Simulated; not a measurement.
One start relaxed at several levels (unnamed code in def2-TZVP with def2 ECPs; the program runs unrestricted): MoN, multiplicity 4.

```xyz
2

Mo    -0.0221    -0.0147    -1.1058
N      0.0221     0.0147     1.1058
```
Charge 0, spin multiplicity 4.

Bonds are judged by distance (1.2 times the sum of covalent radii, 1.32 for bridging hydrogen, 1.5 where pieces are held stiffly; atoms across a flat four-ring of two O, N, S or halogen bridges, and doubly bridged s-block atoms, are not joined).

The multiplicity alone is fixed; the levels may sit in different spatial states. CCSD(T) was run as well and is left out as doubtful (T1 = 0.069).

```tsv
level	first stationary point	lowering from it (kcal/mol)	final structure	point group	Mo–N bonds (Å)	lowest mode (cm⁻¹)	rough cost (core-s, shared machine)
PBE	minimum	0.0	same bonds	C∞v	1.636	1102	30
r2SCAN	minimum	0.0	same bonds	C∞v	1.633	1087	70
B3LYP (VWN5)	minimum	0.0	same bonds	C∞v	1.627	1116	50
PBE0	minimum	0.0	same bonds	C∞v	___	___	40
```

### Question
Estimate the withheld PBE0 entries.

### Answer

- PBE0, Mo–N bonds (Å): 1.615
- PBE0, lowest mode (cm⁻¹): 1129

No other multiplicity that converged ends lower. Spin–orbit coupling is left out, which matters for heavy atoms.
PBE: At the end point <S²> = 3.80.
r2SCAN: <S²> is 3.86 against 3.75 for a pure state.
B3LYP (VWN5): At the end point <S²> = 3.81.
PBE0: At the end point <S²> = 3.83.
